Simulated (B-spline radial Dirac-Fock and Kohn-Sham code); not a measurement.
The computed values come from a radial atomic solver: Dirac-Fock (average of configuration) total-energy differences with a finite nucleus, the Breit interaction including its frequency dependence, and self-energy and vacuum-polarisation corrections. Free atoms and ions in their tabulated ground configurations, energies from the vacuum level.

**Question.** Order these levels by binding energy, lowest first.
A. Og 3d3/2
B. Ac⁺ 3s
C. Am⁵⁺ 3p3/2
D. Sn⁺ 2p1/2
E. Pm³⁺ 2s
F. Fe⁷⁺ 1s

**Answer.** D (4174.4 eV), C (4781.7 eV), B (5024.7 eV), F (7282.9 eV), E (7472.2 eV), A (7728.7 eV).

**Question.** Order these levels by binding energy, lowest first.
A. Np 4s
B. Hg³⁺ 3d3/2
C. Ce²⁺ 3s
D. Po⁺ 3d5/2
E. Rn 3d5/2
F. Er⁺ 3p3/2

**Answer.** C (1454.8 eV), A (1514.2 eV), F (1822.0 eV), B (2430.6 eV), D (2697.8 eV), E (2893.0 eV).
